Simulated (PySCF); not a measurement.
Species: C8H8O2.
Cartesian coordinates in Å at the GFN2-xTB level; atoms count from 1:
```xyz
18
C8H8O2 angstrom
C      3.3391   -0.2637    0.1159
C      2.0183   -0.0454   -0.4267
C      0.9358    0.1464   -0.9054
C     -0.3990    0.3663   -1.4428
C     -1.0810    1.3830   -0.5409
O     -1.0413    2.5734   -0.6643
C     -1.8045    0.6191    0.5501
C     -1.9105   -0.8297    0.0813
C     -1.1820   -0.9225   -1.2451
O     -1.2123   -1.8504   -2.0018
H      3.7510    0.6776    0.4786
H      3.2880   -0.9726    0.9418
H      3.9950   -0.6650   -0.6558
H     -0.3321    0.6813   -2.4865
H     -1.2144    0.7136    1.4640
H     -2.7736    1.0800    0.7413
H     -1.4430   -1.5300    0.7758
H     -2.9423   -1.1552   -0.0560
```

NICS is the negative of the GIAO shielding at a point without a nucleus: at the ring centre (0) and 1 Å above and below it (1); zz is the component along the ring normal. Level: GIAO PBE0/pcSseg-1 (PySCF, non-relativistic, gas phase) on the GFN2-xTB geometry, one conformer.

Ring bond lengths (Å), with Mayer bond orders in brackets: C4–C5 1.521 (0.93), C5–C7 1.516 (0.97), C7–C8 1.526 (1.00), C8–C9 1.516 (0.98), C9–C4 1.521 (0.93).

Give the NICS values of each ring in ppm.

| ring | type | NICS(0) | NICS(1), two faces | NICS(1)zz, two faces | rms pucker (Å) | centre to ring atoms, mean (Å) |
| --- | --- | --- | --- | --- | --- | --- |
| C4–C5–C7–C8–C9 | 5-membered carbocycle; formal bonds all single | 5.4 | -2.0 / -0.7 | -6.3 / -0.1 | 0.10 | 1.29 |

What do they say, and how far can they be read as aromaticity?

- C4–C5–C7–C8–C9: mean NICS(1)zz -3.2 ppm, shielded. C4, C7, C8 have four or more neighbours, and the NICS criterion for π rings isn't applied. The two faces differ by 6.2 ppm, so no symmetry operation interchanges them. NICS(0) lies 7 ppm above the mean NICS(1).

At the second NICS(1) probe listed for ring C4–C5–C7–C8–C9, 1 Å off the ring, how large is the induced field along the normal in 7.05 T applied along it?

NICSzz × B0 = -0.1 ppm × 7.05 T = -1 μT, against the applied field.

Run time: the PBE0/pcSseg-1 NMR shielding run behind this (18 atoms in its input) took 68 s (wall time) on one thread of Intel Xeon at 2.7 GHz, with a peak memory of 0.87 GiB. The host was shared with other jobs, which can slow a run.
